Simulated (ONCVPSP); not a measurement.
iridium (Ir): ONCV pseudisation with PBE, scalar-relativistic reference atom.

ONCVPSP 4.0.1 input, shortened (lines: element, Z, core and valence counts, functional; n l f; lmax; l rc ep ncon nbas qcut; lloc lpopt rc5 dvloc0; l nproj debl; icmod fcfact rcfact), PBE, scalar-relativistic:

```
  Ir 77.00   10    5        4      upf
    1    0    2.00
    2    0    2.00
    2    1    6.00
    3    0    2.00
    3    1    6.00
    3    2   10.00
    4    0    2.00
    4    1    6.00
    4    2   10.00
    4    3   14.00
    5    0    2.00
    5    1    6.00
    5    2    7.00
    6    0    1.50
    6    1    0.50
    2
    0    1.75    0.00    4    8    6.10
    1    1.45    0.00    4    8   11.10
    2    1.45    0.00    4    7    9.80
    2    5    1.45    0.00
    0    2    2.30
    1    2    2.80
    2    0    1.30
    0    0.00    0.00
```

All-electron outer shells of the reference configuration (PBE, scalar-relativistic, ld1.x):

```tsv
shell	level (eV)	outermost node (bohr)	outermost maximum (bohr)
4d	-291.98	0.21	0.42
5s	-98.99	0.50	0.89
4f	-63.18	–	0.39
5p	-55.71	0.54	1.01
5d	-8.09	0.59	1.29
6s	-7.03	1.17	2.38
6p	-1.71	1.39	3.38
```

Q: Does the generator finish with these settings?

A: Yes, a potential is produced and its reference levels are reproduced.

Q: Estimate the cutoffs (Ha) at which the residual kinetic energy of the hardest occupied pseudo-wave falls to 1 and 0.1 mHa per electron.

A: 38 Ha and 45 Ha.

Q: What does a ghost test show?

A: Ghosts flagged at negative energy: s at -1376.4 eV; no localised positive-energy state flagged. A true bound ghost makes a file unfit for plane-wave use.

Q: Which valence shell sets the plane-wave cutoff?

A: 5p: 38 Ha for 1 mHa per electron, against 28 Ha for 6p.

Its largest configuration-test error is -12 meV (5s2 5p6 5d7 6s0 6p0). 1 of 4 tests not solved or not reliable.

Cost: the ONCVPSP run behind this took 3.6 s of wall time on one thread (processor not recorded).
